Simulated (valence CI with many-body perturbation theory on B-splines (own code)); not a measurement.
# Valence orbitals of Ts XIV

Calculated by relativistic CI+MBPT: four valence electrons over a frozen Dirac-Fock core [Rn] 5f14, radial functions for each j: 7 s, 7 p, 8 d, 6 f, 4 g, 1 h, with the one-electron correlation potential Σ1, the two-electron term Σ2, the three-electron term Σ3, Breit, model QED; selected CI, second order for the rest, scaled by the run's own slope (own B-spline code, finite nucleus).

No measured spectrum was set against this ion. As an estimate, terms of the open shell hold to 2 to 4 % of their energy, and close levels can change places. Excitations out of the core, of the other parity, are not computed and may begin above about 48.7 eV (a cautious bound); beyond it only levels of the ground parity were kept, without lifetimes. The start configuration was taken from a lighter ion of the sequence.

These are the spectroscopic orbitals of the CI (the correlating ones are not listed), shaped by the core and the other valence electrons. h is the expectation value of the core's Dirac-Fock operator, without the valence repulsion; Σ1 is computed up to l = 3 at one energy for each symmetry, that of its lowest orbital but kept below the first core excitation, so for empty shells it is not the orbital's own correlation shift; Breit and QED include the response of the core.

| Orbital | h (hartree) | Σ1 (cm⁻¹) | Breit (cm⁻¹) | QED (cm⁻¹) | ⟨r⟩ (bohr) |
| --- | --- | --- | --- | --- | --- |
| 7s1/2 | -9.0757 | -16106 | 1750 | 1444 | 1.522 |
| 8s1/2 | -5.6676 | -5248 | 791 | 636 | 2.472 |
| 9s1/2 | -3.9088 | -2589 | 438 | 357 | 3.608 |
| 7p1/2 | -8.3038 | -15262 | 2550 | 258 | 1.629 |
| 8p1/2 | -5.2856 | -5430 | 1239 | 127 | 2.604 |
| 9p1/2 | -3.6849 | -2729 | 678 | 72.8 | 3.786 |
| 7p3/2 | -7.2764 | -8796 | 700 | 245 | 1.883 |
| 8p3/2 | -4.7672 | -3728 | 377 | 132 | 2.902 |
| 9p3/2 | -3.3817 | -2007 | 289 | 78.8 | 4.138 |
| 6d3/2 | -10.536 | -18431 | 1362 | -352 | 1.153 |
| 7d3/2 | -6.1977 | -5918 | 568 | -90.3 | 2.107 |
| 8d3/2 | -4.1816 | -2819 | 311 | -45.2 | 3.223 |
| 6d5/2 | -10.203 | -15206 | 573 | -197 | 1.200 |
| 7d5/2 | -6.0462 | -5652 | 283 | -41.5 | 2.166 |
| 8d5/2 | -4.0986 | -2783 | 169 | -20.0 | 3.294 |
| 6f5/2 | -7.4286 | -18700 | -65.3 | -207 | 1.528 |
| 7f5/2 | -4.7997 | -6274 | -2.6 | -92.0 | 2.612 |
| 6f7/2 | -7.3675 | -16407 | -296 | -163 | 1.546 |
| 7f7/2 | -4.7648 | -5669 | -113 | -70.6 | 2.635 |
| 5g7/2 | -7.4564 |  | -1629 | -371 | 1.028 |
| 5g9/2 | -7.4367 |  | -1858 | -337 | 1.039 |

Among the shells of the start configuration 6d4, Σ1 is largest in size for 6d3/2, where it is 0.80 % of h.

Lowest root of each symmetry, sizes in configuration state functions:

| J | Parity | Roots | Reference | Variational | Second order | Change by selected CI (cm⁻¹) | Change by second order (cm⁻¹) |
| --- | --- | --- | --- | --- | --- | --- | --- |
| 0 | even | 10 | 43 | 15075 | 131496 | -7002 | -3 |
| 1 | even | 13 | 94 | 26600 | 323546 | -5783 | -5 |
| 2 | even | 23 | 144 | 31995 | 596845 | -6652 | -17 |
| 3 | even | 18 | 145 | 31993 | 668429 | -6987 | -19 |
| 4 | even | 17 | 139 | 31993 | 723840 | -6777 | -17 |
| 5 | even | 8 | 102 | 31996 | 605015 | -6176 | -13 |
| 6 | even | 5 | 70 | 27403 | 485590 | -6325 | -12 |
| 0 | odd | 9 | 37 | 17928 | 132592 | -5930 | -6 |
| 1 | odd | 24 | 103 | 31998 | 426972 | -6580 | -13 |
| 2 | odd | 34 | 140 | 31989 | 676456 | -5800 | -37 |
| 3 | odd | 32 | 141 | 31999 | 770708 | -4984 | -52 |
| 4 | odd | 27 | 116 | 31986 | 755866 | -5959 | -75 |
| 5 | odd | 19 | 80 | 32000 | 688610 | -6160 | -71 |
| 6 | odd | 11 | 45 | 31999 | 513101 | -7063 | -52 |
| 7 | odd | 4 | 20 | 24785 | 332983 | -7319 | -16 |
| 8 | odd | 2 | 7 | 13621 | 216162 | -7318 | -16 |
| 9 | odd | 1 | 1 | 7816 | 120015 | -8352 | -16 |

Timing: the calculation behind this needed 6.6 min (wall time) on one thread of Intel Xeon at 2.3 GHz. The host was shared, so the time is rough.
